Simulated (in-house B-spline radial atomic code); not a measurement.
Ionisation energies along the 58-electron series, configuration [Kr] 4d10 4f12, as differences of self-consistent energies. NIST's values go from ground level to ground level; the uncertainty of those that are theory runs from under 0.1 % in few-electron ions to several per cent in heavy many-electron ones. Computed with a radial B-spline atomic code at the basis-set limit: non-relativistic Hartree-Fock, average of the configuration, point nuclei.

For ions that NIST doesn't list, the configuration is carried over from the isoelectronic series.

This level leaves out relativity, spin-orbit splitting included, which matters for heavy ions.

```tsv
ion	configuration after	ionisation energy (eV)	IE/(q+1)² (eV)	-ε less Coulomb ΔSCF (eV)
Hs50+	[Kr] 4d10 4f11	2862.8	1.1006	4.108
Mt51+	[Kr] 4d10 4f11	2966.0	1.0969	4.1127
Ds52+	[Kr] 4d10 4f11	?	?	?
Rg53+	[Kr] 4d10 4f11	3177.8	1.0898	4.1217
Cn54+	[Kr] 4d10 4f11	3286.3	1.0864	4.126
Fl56+	[Kr] 4d10 4f11	3508.3	1.0798	4.1344
Mc57+	[Kr] 4d10 4f11	?	?	?
Lv58+	[Kr] 4d10 4f11	?	?	?
Ts59+	[Kr] 4d10 4f11	3854.3	1.0706	4.1463
Og60+	[Kr] 4d10 4f11	3973.1	1.0677	4.1502
```

Task: Fill in the row of Ds52+.

Result: ionisation energy (eV): 3071.1; IE/(q+1)² (eV): 1.0933; -ε less Coulomb ΔSCF (eV): 4.1172.

Task: Fill in the row of Mc57+.

Result: ionisation energy (eV): 3621.9; IE/(q+1)² (eV): 1.0767; -ε less Coulomb ΔSCF (eV): 4.1385.

Task: Fill in the row of Lv58+.

Result: ionisation energy (eV): 3737.3; IE/(q+1)² (eV): 1.0736; -ε less Coulomb ΔSCF (eV): 4.1425.

Timing: 20 timed runs behind this needed 0.05 to 0.09 s of wall time each (median 0.08 s), on one thread (processor not recorded).
